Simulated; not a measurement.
Start from `N=C[O][AlH2]` and change one atom or group to get `[AlH2][O]/C=N\[SiH3]`.

PBE0-D4/def2-TZVP geometries, multiplicity 1. Each molecule was computed in one conformer, which needn't be the lowest.

```csv
property,`N=C[O][AlH2]`
HOMO–LUMO gap (B3LYP/def2-TZVPP) / eV,5.96
HOMO–LUMO gap (PBE0/def2-TZVPP) / eV,6.44
LUMO energy (PBE/def2-TZVPP) / eV,-2.36
LUMO energy (B3LYP/def2-TZVPP) / eV,-1.81
LUMO energy (PBE0/def2-TZVPP) / eV,-1.58
HOMO–LUMO gap (ωB97M-V/def2-TZVPP) / eV,10.47
```

(1) Give the same properties after the change, and the shifts. (Estimate.)

## Answers

(1) The program gave:
```tsv
property	`[AlH2][O]/C=N\[SiH3]`	shift
HOMO–LUMO gap (B3LYP/def2-TZVPP) / eV	5.30	-0.66
HOMO–LUMO gap (PBE0/def2-TZVPP) / eV	5.76	-0.68
LUMO energy (PBE/def2-TZVPP) / eV	-2.46	-0.10
LUMO energy (B3LYP/def2-TZVPP) / eV	-1.90	-0.09
LUMO energy (PBE0/def2-TZVPP) / eV	-1.67	-0.09
HOMO–LUMO gap (ωB97M-V/def2-TZVPP) / eV	9.69	-0.78
```

With PBE0 the HOMO rises by 0.58 eV and the LUMO falls by 0.09 eV, so the gap narrows by about 0.67 eV. PBE moves the HOMO by 0.40 eV and ωB97M-V by 0.69 eV.

B3LYP here is the variant with VWN-RPA as its local correlation; programs differ in this.

Positive LUMOs are unbound, so they and the gaps depend on the basis.

Wall times of runs on species here (8 to 11 atoms): PBE0-D4/def2-TZVPP single point (2 runs), 2.8 to 5.5 s each on 2 to 4 threads; PBE0-D4/def2-TZVP vibrational analysis, 99 s on 2 threads. They ran on Arm Neoverse N1 or Arm Neoverse V1. The hosts were shared, so the times are rough. The program was a development build.
